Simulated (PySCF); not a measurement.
Cl$_{2}$La, charge +1, quintet, geometry from GFN2-xTB of the parent state (such geometries of metal compounds can be far from the true shape) (the multiplicity is a formal guess) (core potentials on La); PySCF with SVWN5/def2-SVP.

The PySCF input:
```python
from pyscf import gto, scf, dft

mol = gto.M(
    atom='''
La    0.440856   -0.032888    0.547194
Cl    0.614549    0.327651   -1.991551
Cl   -2.092713   -0.217379    0.156842
''',
    basis='def2-svp',
    ecp={'La': 'def2-svp'},
    charge=1,
    spin=4,
    verbose=4,
)

mf = dft.ROKS(mol)
mf.xc = 'lda,vwn'
mf.kernel()
mf.analyze()
```

The log (banner, timings and long lists left out):

```
PySCF version 2.14.0

[INPUT] verbose = 4
[INPUT] num. atoms = 3
[INPUT] num. electrons = 44
[INPUT] charge = 1
[INPUT] spin (= nelec alpha-beta = 2S) = 4
[INPUT] symmetry False subgroup None
[INPUT] Mole.unit = angstrom
[INPUT] Symbol           X                Y                Z      unit          X                Y                Z       unit  Magmom
[...]
nuclear repulsion = 120.71518858485
number of shells = 28
number of NR pGTOs = 129
number of NR cGTOs = 68
basis = def2-svp
ecp = {'La': 'def2-svp'}

******** <class 'pyscf.dft.roks.ROKS'> ********
method = ROKS
initial guess = minao
damping factor = 0
level_shift factor = 0
DIIS = <class 'pyscf.scf.diis.CDIIS'>
diis_start_cycle = 1
diis_space = 8
diis_damp = 0
SCF conv_tol = 1e-09
SCF conv_tol_grad = None
SCF max_cycles = 50
direct_scf = True
direct_scf_tol = 1e-13
num. doubly occ = 20  num. singly occ = 4
XC library pyscf.dft.libxc version 7.1.2
    S. Lehtola, C. Steigemann, M. J. T. Oliveira, and M. A. L. Marques,  SoftwareX 7, 1–5 (2018)
XC functionals = lda,vwn
    P. A. M. Dirac,  Math. Proc. Cambridge Philos. Soc. 26, 376 (1930)
    F. Bloch,  Z. Phys. 57, 545 (1929)
    S. H. Vosko, L. Wilk, and M. Nusair,  Can. J. Phys. 58, 1200 (1980)
radial grids:
    Treutler-Ahlrichs [JCP 102, 346 (1995); DOI:10.1063/1.469408] (M4) radial grids

becke partition: Becke, JCP 88, 2547 (1988); DOI:10.1063/1.454033
pruning grids: <function nwchem_prune>
grids dens level: 3
symmetrized grids: False
atomic radii adjust function: <function treutler_atomic_radii_adjust>
small_rho_cutoff = 0
Set gradient conv threshold to 3.16228e-05
tot grids = 62464
init E= -945.699329459222

WARN: HOMO -0.406034617421467 >= LUMO -0.405690897170093

cycle= 1 E= -947.543958551661  delta_E= -1.84  |g|= 1.26  |ddm|= 7.36
[...]
cycle= 2 E= -945.008690155495  delta_E= 2.54  |g|= 2.14  |ddm|= 4.78

WARN: HOMO -0.278980408139858 >= LUMO -0.533577647694312

cycle= 3 E= -946.962064988003  delta_E= -1.95  |g|= 0.938  |ddm|= 4.68

WARN: HOMO -0.150238749666576 >= LUMO -0.251454086494944

cycle= 4 E= -947.681214863768  delta_E= -0.719  |g|= 0.55  |ddm|= 4.26

WARN: HOMO -0.325181035605341 >= LUMO -0.328605158231852

cycle= 5 E= -947.998633482038  delta_E= -0.317  |g|= 0.499  |ddm|= 3.93
[...]
cycle= 6 E= -947.726214633488  delta_E= 0.272  |g|= 0.809  |ddm|= 2.11

WARN: HOMO -0.243915608913954 >= LUMO -0.247969670289005

cycle= 7 E= -948.13211273928  delta_E= -0.406  |g|= 0.263  |ddm|= 1.37

WARN: HOMO -0.234342642127078 >= LUMO -0.245453599934061

cycle= 8 E= -947.957997696937  delta_E= 0.174  |g|= 0.539  |ddm|= 1.37

WARN: HOMO -0.239884147499821 >= LUMO -0.243984646056998

cycle= 9 E= -948.145171938676  delta_E= -0.187  |g|= 0.212  |ddm|= 1.61

WARN: HOMO -0.233500163761924 >= LUMO -0.241096049653479

cycle= 10 E= -948.110893439632  delta_E= 0.0343  |g|= 0.302  |ddm|= 1.44
[...]
cycle= 11 E= -948.088257085517  delta_E= 0.0226  |g|= 0.368  |ddm|= 1.75

WARN: HOMO -0.227978971628787 >= LUMO -0.236095650523875

cycle= 12 E= -948.159631422052  delta_E= -0.0714  |g|= 0.132  |ddm|= 1.76
[...]
cycle= 13 E= -948.147944964061  delta_E= 0.0117  |g|= 0.239  |ddm|= 1.78

WARN: HOMO -0.242899979436485 >= LUMO -0.252978169559084

cycle= 14 E= -948.105394554464  delta_E= 0.0426  |g|= 0.318  |ddm|= 1.46
[...]
cycle= 15 E= -948.09533023209  delta_E= 0.0101  |g|= 0.345  |ddm|= 1.36

WARN: HOMO -0.23825679656587 >= LUMO -0.249145600857126

cycle= 16 E= -948.104699843776  delta_E= -0.00937  |g|= 0.319  |ddm|= 1.38
[...]
cycle= 17 E= -948.124256026572  delta_E= -0.0196  |g|= 0.278  |ddm|= 1.39

WARN: HOMO -0.24539334938073 >= LUMO -0.255933438168484

cycle= 18 E= -948.019577272009  delta_E= 0.105  |g|= 0.47  |ddm|= 1.74
[...]
cycle= 19 E= -948.138455352183  delta_E= -0.119  |g|= 0.268  |ddm|= 1.43

WARN: HOMO -0.248525528063561 >= LUMO -0.251844619971642

cycle= 20 E= -948.109987160184  delta_E= 0.0285  |g|= 0.311  |ddm|= 1.69

WARN: HOMO -0.233998190080897 >= LUMO -0.243087949158127

[...]
[...]
cycle= 24 E= -948.092880516387  delta_E= 0.0146  |g|= 0.351  |ddm|= 1.36

WARN: HOMO -0.242905989230377 >= LUMO -0.248440446573322

cycle= 25 E= -948.139445631523  delta_E= -0.0466  |g|= 0.255  |ddm|= 1.39

WARN: HOMO -0.236704474786901 >= LUMO -0.253116532755422

cycle= 26 E= -948.172355465327  delta_E= -0.0329  |g|= 0.0726  |ddm|= 1.35

WARN: HOMO -0.231079793187133 >= LUMO -0.240751954360547

cycle= 27 E= -948.182053554811  delta_E= -0.0097  |g|= 0.0407  |ddm|= 1.37
[...]
cycle= 28 E= -948.160282376502  delta_E= 0.0218  |g|= 0.187  |ddm|= 1.41

WARN: HOMO -0.238141039788823 >= LUMO -0.248001391079351

cycle= 29 E= -948.171017729888  delta_E= -0.0107  |g|= 0.133  |ddm|= 1.36

WARN: HOMO -0.235303135167431 >= LUMO -0.246905171977157

cycle= 30 E= -948.13796766146  delta_E= 0.0331  |g|= 0.234  |ddm|= 1.15
[...]
cycle= 31 E= -948.169319193375  delta_E= -0.0314  |g|= 0.123  |ddm|= 1.38
[...]
cycle= 32 E= -948.176454019781  delta_E= -0.00713  |g|= 0.12  |ddm|= 1.14

WARN: HOMO -0.245462612343913 >= LUMO -0.248198429430676

cycle= 33 E= -948.16276746869  delta_E= 0.0137  |g|= 0.115  |ddm|= 1.79
[...]
cycle= 34 E= -948.141548827726  delta_E= 0.0212  |g|= 0.255  |ddm|= 1.66

WARN: HOMO -0.244604794062373 >= LUMO -0.249851851036131

cycle= 35 E= -948.159642062109  delta_E= -0.0181  |g|= 0.146  |ddm|= 1.65
[...]
cycle= 36 E= -948.157995946108  delta_E= 0.00165  |g|= 0.186  |ddm|= 1.36

WARN: HOMO -0.242989090719213 >= LUMO -0.246835256066371

cycle= 37 E= -948.156072220202  delta_E= 0.00192  |g|= 0.167  |ddm|= 1.36
[...]
cycle= 38 E= -948.145964528149  delta_E= 0.0101  |g|= 0.252  |ddm|= 1.75

WARN: HOMO -0.242923030290496 >= LUMO -0.243997984947988

cycle= 39 E= -948.102143696327  delta_E= 0.0438  |g|= 0.323  |ddm|= 1.54

WARN: HOMO -0.241416667244202 >= LUMO -0.246525090369565

cycle= 40 E= -948.068338583778  delta_E= 0.0338  |g|= 0.381  |ddm|= 1.64

WARN: HOMO -0.24391702661102 >= LUMO -0.248489221309347

cycle= 41 E= -948.112314619582  delta_E= -0.044  |g|= 0.311  |ddm|= 1.29

WARN: HOMO -0.242738879877699 >= LUMO -0.248554962740638

cycle= 42 E= -948.120691424705  delta_E= -0.00838  |g|= 0.293  |ddm|= 0.215

WARN: HOMO -0.243414898613547 >= LUMO -0.251428164363073

cycle= 43 E= -948.074470511016  delta_E= 0.0462  |g|= 0.374  |ddm|=  1.1

WARN: HOMO -0.244185188953112 >= LUMO -0.25043963008086

cycle= 44 E= -948.10916097019  delta_E= -0.0347  |g|= 0.309  |ddm|= 1.53

WARN: HOMO -0.241556317546605 >= LUMO -0.250298120834601

cycle= 45 E= -948.108898961791  delta_E= 0.000262  |g|= 0.308  |ddm|= 1.65

WARN: HOMO -0.240601645724235 >= LUMO -0.247869136001353

cycle= 46 E= -948.140895127902  delta_E= -0.032  |g|= 0.224  |ddm|= 1.57

WARN: HOMO -0.239525202575791 >= LUMO -0.250516060452551

cycle= 47 E= -948.161126127544  delta_E= -0.0202  |g|= 0.172  |ddm|= 1.59

WARN: HOMO -0.236381598184787 >= LUMO -0.248521268125346

cycle= 48 E= -948.139129718986  delta_E= 0.022  |g|= 0.241  |ddm|= 1.04

WARN: HOMO -0.236301456872385 >= LUMO -0.249637966744263

cycle= 49 E= -948.162082470745  delta_E= -0.023  |g|= 0.17  |ddm|= 0.376
[...]
cycle= 50 E= -948.15369380733  delta_E= 0.00839  |g|= 0.201  |ddm|= 1.53
SCF not converged.
SCF energy = -948.15369380733
**** SCF Summaries ****
Total Energy =                        -948.153693807329773
Nuclear Repulsion Energy =             120.715188584849770
One-electron Energy =                -1552.747576079792452
Two-electron Energy =                  483.878693687612838
Two-electron Coulomb Energy =          541.299763604558848
DFT Exchange-Correlation Energy =      -57.421069916946010
HOMO-LUMO gap [eV] =                     0.158360909796573
**** MO energy ****
                Roothaan           | alpha              | beta
[...]
WARN: Weak orthogonality for localized orbitals 7.712884890037214e-09

WARN: System has nonzero charge 1; the dipole moment is origin-dependent.
Location of origin: [0. 0. 0.]

Dipole moment(X, Y, Z, Debye): -3.20876, -0.71221,  2.82370
```

Convergence was not reached.
